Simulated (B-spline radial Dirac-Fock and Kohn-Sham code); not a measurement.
## Binding energies of Sg⁸⁶⁺

System: seaborgium as Sg⁸⁶⁺, [Ar] 3d2 (predicted ground configuration); nuclear rms radius 5.9666 fm (A = 269).

Input file task.json (cfg lists n, l and occupation; rrms is the nuclear radius in fm):

```json
{"items": [{
  "Z": 106,
  "q": 86,
  "cfg": [[1, 0, 2], [2, 0, 2], [2, 1, 6], [3, 0, 2], [3, 1, 6], [3, 2, 2]],
  "A": 269,
  "rrms": 5.9666,
  "do": ["binding"]
}]}
```

Launch: `python xray_run.py task.json out`

The computed values come from a radial finite-basis atomic code: Dirac-Fock energy differences between relaxed states, corrected for Breit and QED terms. No correlation. Energies are counted from the vacuum level.

All terms are in eV, carry their sign (relaxation lowers the binding energy) and add up to the binding energy; ⟨r⟩ is the mean radius of the orbital in the initial state.

| subshell | −ε (Koopmans) | relaxation | Breit | self-energy | vacuum polarisation | binding energy | ⟨r⟩ (bohr) |
| --- | --- | --- | --- | --- | --- | --- | --- |
| K (1s) | 174135.6 | -52.59 | -798.54 | -628.32 | 197.98 | 172854.1 | 0.011 |
| L1 (2s) | 40887.4 | -13.09 | -107.12 | -116.51 | 36.44 | 40687.2 | 0.044 |
| L2 (2p1/2) | 39934.3 | -17.97 | -175.34 | -21.12 | 7.47 | 39727.4 | 0.035 |
| L3 (2p3/2) | 31852.2 | -11.64 | -77.93 | -11.52 | -0.83 | 31750.3 | 0.047 |
| M1 (3s) | 15780.8 | -1.78 | -26.31 | -30.00 | 9.59 | 15732.3 | 0.113 |
| M2 (3p1/2) | 15383.4 | -2.39 | -42.62 | -6.68 | 2.29 | 15334.0 | 0.104 |
| M3 (3p3/2) | 13233.7 | -1.48 | -18.86 | -4.07 | -0.22 | 13209.1 | 0.123 |
| M4,5 (3d) | 12542.7 | -1.95 | -12.12 | 0.35 | -0.25 | 12528.7 | 0.110 |

For the deepest level, K (1s), the Breit terms make up -0.462 % of the binding energy, QED -0.249 % and orbital relaxation -0.030 %.

Going to the tabulated ground configuration of the next ion removes an electron from M4,5 (3d), computed at 12528.7 eV. NIST lists 12780 ± 240 eV as the ionisation energy of this species (theoretical), +251.31 eV from the computed value. Where a p, d or f shell is open in either ion the computed value averages over both j values and all terms, while the table refers to the lowest levels; that difference holds spin-orbit splitting (largest in heavy or highly charged ions), term energies where several electrons share open shells, and correlation, and it can reach 10 % or more.
